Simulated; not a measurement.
Someone proposes this structure and relaxes it. SiCH2, start arrangement: both ligands on one centre, atom Si1.

```xyz
4

Si     0.0000     0.0000    -0.1125
C      0.0000     0.0000     1.7575
H      1.2298     0.0000    -0.8225
H     -1.2298     0.0000    -0.8225
```
Charge 0, spin multiplicity 1.

Question: Does this structure survive relaxation with PBE/def2-TZVP, restricted, and what comes out?

Answer: After 5 energy evaluations the energy has fallen by 0.170 eV and the network of the start is kept, and the end is planar, 3 bonds (1 C with 1 neighbour, 1 Si with 3 neighbours). The end point (C2v): minimum.

Final geometry:
```xyz
4

Si     0.0000     0.0000    -0.0588
C      0.0000     0.0000     1.7330
H      1.2765     0.0000    -0.8371
H     -1.2765     0.0000    -0.8371
```

Another start of this set ends 3.95 eV lower at this level (C=[Si]; C2v). Bonds are judged by distance (1.2 times the sum of covalent radii, 1.32 for bridging hydrogen, 1.5 where pieces are held stiffly; atoms across a flat four-ring of two O, N, S or halogen bridges, and doubly bridged s-block atoms, are not joined).
